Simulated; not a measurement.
Problem. The actinium ion Ac13+ is in [Xe] 4f14 5d8. All-electron calculation, scalar-relativistic Kohn-Sham, BLYP, spin-polarised, spherical densities, finite nucleus; Fermi nuclear charge, rms radius of each element as measured or else 0.836 A^(1/3) + 0.57 fm. Program: a radial shooting solver on a logarithmic mesh with Libxc functionals. Open shells are filled with parallel spins first. One electron is removed from 4f, 5d, 5s, 5p in turn, with full relaxation. Which removal costs least, and what does each cost?

Solution. 5d 282.82 eV; 5p 383.95 eV; 5s 475.15 eV; 4f 529.42 eV. The 5d electron leaves first.

Time and hardware: 5 timed runs behind this took 0.31 to 0.34 s of wall time each (median 0.32 s), on one thread (processor not recorded).
